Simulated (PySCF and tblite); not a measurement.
Conformers and averaged properties: C₆H₁₃N, numbered as in [CH3:1][N:2]1[CH2:3][CH2:4][CH2:5][CH2:6][CH2:7]1

Search: ETKDG and KDG, MMFF94s, GFN2-xTB, 90 starts; geometries at PBE0-D3(BJ)/def2-SVP. Weights use PBE0-D3(BJ)/def2-TZVP energies plus GFN2-xTB zero-point and thermal terms (modes under about 100 cm⁻¹ blended into free rotors). Symmetry numbers and mirror images are counted. Conformers within 4 kcal/mol (GFN2-xTB free energy) were kept, 5 at most. GIAO shieldings: PBE0/pcSseg-1. Shifts are against TMS (¹H), TMS (¹³C), NH3 (¹⁵N) at the same level. (PySCF 2.14, tblite 0.8.)

The 6-ring runs over atoms 2–3–4–5–6–7.

```csv
conformer,shape,symmetry,E(GFN2) kcal/mol,E(DFT) kcal/mol,G(298.15 K) kcal/mol,weight %,dipole D
1,6-ring chair (all substituents equatorial),Cs,0.00,0.00,0.00,99.8,0.34
2,6-ring chair (C1 axial),Cs,0.47,3.36,3.73,0.2,0.72
```

Weights (%) against temperature:

| T (K) | 1 | 2 | S(mix) cal/mol/K |
| --- | --- | --- | --- |
| 250 | 99.9 | 0.1 | 0.01 |
| 273.15 | 99.9 | 0.1 | 0.02 |
| 298.15 | 99.8 | 0.2 | 0.03 |
| 323.15 | 99.7 | 0.3 | 0.04 |
| 373.15 | 99.4 | 0.6 | 0.08 |

Averaged shifts at 298.15 K. ¹H: 2.11 (H1, 3H), 2.01 (H3/H7, 4H), 1.41 (H4/H6, 4H), 1.22 (H5, 2H) ppm. ¹³C: 56.0 (C3/C7), 47.2 (C1), 28.2 (C4/C6), 26.3 (C5) ppm. ¹⁵N: 53.8 (N2) ppm.

Coordinates of conformer 1 (Å):

```xyz
20

C     2.278   -0.191    0.697
N     0.847   -0.102    0.606
C     0.267   -1.206   -0.128
C    -1.252   -1.173   -0.068
C    -1.785    0.163   -0.569
C    -1.114    1.306    0.180
C     0.400    1.182    0.111
H     2.572   -1.148    1.155
H     2.670    0.620    1.331
H     2.789   -0.120   -0.293
H     0.593   -1.194   -1.198
H     0.644   -2.148    0.302
H    -1.664   -2.009   -0.657
H    -1.565   -1.327    0.979
H    -2.881    0.213   -0.462
H    -1.569    0.259   -1.649
H    -1.425    2.282   -0.226
H    -1.419    1.283    1.240
H     0.874    1.973    0.715
H     0.735    1.347   -0.943
```

Coordinates of conformer 2 (Å):

```xyz
20

C    -2.027   -0.219   -0.395
N    -1.063    0.013    0.650
C    -0.345    1.268    0.540
C     0.759    1.258   -0.519
C     1.718    0.097   -0.271
C     0.955   -1.220   -0.151
C    -0.158   -1.094    0.892
H    -1.607   -0.339   -1.417
H    -2.741    0.619   -0.433
H    -2.603   -1.132   -0.171
H    -1.069    2.076    0.346
H     0.111    1.485    1.525
H     0.310    1.158   -1.524
H     1.297    2.220   -0.513
H     2.267    0.280    0.672
H     2.479    0.039   -1.066
H     0.518   -1.485   -1.130
H     1.634   -2.045    0.120
H     0.304   -0.944    1.886
H    -0.745   -2.025    0.956
```

Unscaled ¹⁵N shifts at such levels can be off by tens of ppm; differences between conformers or isomers are more reliable. Shifts are unscaled: against experiment ¹³C can be off by 15 ppm or more and ¹H by 0.8 ppm.

Search and properties took 110 s on 1 thread of Arm Neoverse V1, shared host (rough), launched as `OMP_NUM_THREADS=1 python ens_run.py task.json out`.


¹⁵N shifts are against a computed isolated NH3 molecule, about 20 ppm from the liquid.